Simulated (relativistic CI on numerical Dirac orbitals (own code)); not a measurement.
# What each ingredient does to the levels of Es30+

Base calculation: Dirac-Coulomb-Breit CI, orbitals from a KLI potential per configuration, model QED (radiative potential, 1s self-energy scaled to tabulated hydrogen-like ionisation energies), unscaled Slater integrals.

Configuration list (outside the closed core [Kr] 4d10 4f14): 5s²5p⁶5d, 5s²5p⁶5f, 5s²5p⁵5d², 5s²5p⁶5g, 5s²5p⁶6s, 5s5p⁶5d², 5s²5p⁵5d5f, 5s²5p⁶6p, 5s²5p⁵5d5g, 5s5p⁶5d5f, 5s²5p⁶6d, 5s²5p⁵5d6s, 5p⁶5d³, 5p⁵5d⁴, 5p⁵5d³5f. Double excitations out of closed p, d and f shells are left out; levels of such configurations are missing from the list, as are those of other unlisted configurations, and high levels can miss mixing partners. These lack a partner that the ground configuration has and come out too high: 5s²5p⁵5d5g, 5s²5p⁵5d6s.

Variants: (1) Breit term removed; (2) only the first 3 configurations. Shifts of the energy above 5s²5p⁶5d ²D3/2, in cm⁻¹, for the lowest level and the first level of each name with at least 55 % of one term (blank where a level changes its place among those of its configuration and J or its character, or is not in the variant):

```tsv
Level	Base	Δ(1)	Δ(2)
5s²5p⁶5d ²D3/2	0	0	0
5s²5p⁶5d ²D5/2	150871	+2508	+227
5s²5p⁵5d² ⁴D°1/2	974556	+2603	-9982
5s²5p⁵5d² ⁴G°9/2	1122963	+5144	-6774
5s²5p⁵5d² ²H°11/2	1146837	+5399	-5929
5s²5p⁵5d² ²G°9/2	1193151	+5177	-8389
5s²5p⁵5d² ²F°5/2	1236261	+4936	-8487
5s²5p⁵5d² ⁴G°11/2	1274208	+7648	-6037
5s²5p⁵5d² ²P°1/2	1302953	+5398	-8624
5s²5p⁶5f ²F°5/2	1485636	+5500	-3623
5s²5p⁶5f ²F°7/2	1500279	+6342	-3888
5s²5p⁶6s ²S1/2	1656147	+895	
5s²5p⁶6p ²P°1/2	1956778	+1187	
5s²5p⁵5d5f ⁴G5/2	2326760	+7042	
5s²5p⁶6p ²P°3/2	2332342	+1756	
5s²5p⁵5d5f ⁴G7/2	2363458	+7424	
5s²5p⁵5d5f ⁴D1/2	2388782	+7013
```

At this charge energies of transitions that change n are usually good to better than 1 %, and those within a shell (Δn = 0) to a few per cent.

Ionisation energy from the two ground configurations alone: base 894.868 eV; Breit term removed 895.561 eV. The NIST ASD value (theoretical) is 895 eV.

LS names give the leading component of a level, which can be under half, so a name can repeat, a term be missing and a line seem to break the LS rules.

Time and hardware: 3 timed runs behind this took 0.21 to 1.9 s of wall time each, on one thread of Arm Neoverse V2. The hosts were shared with other jobs.
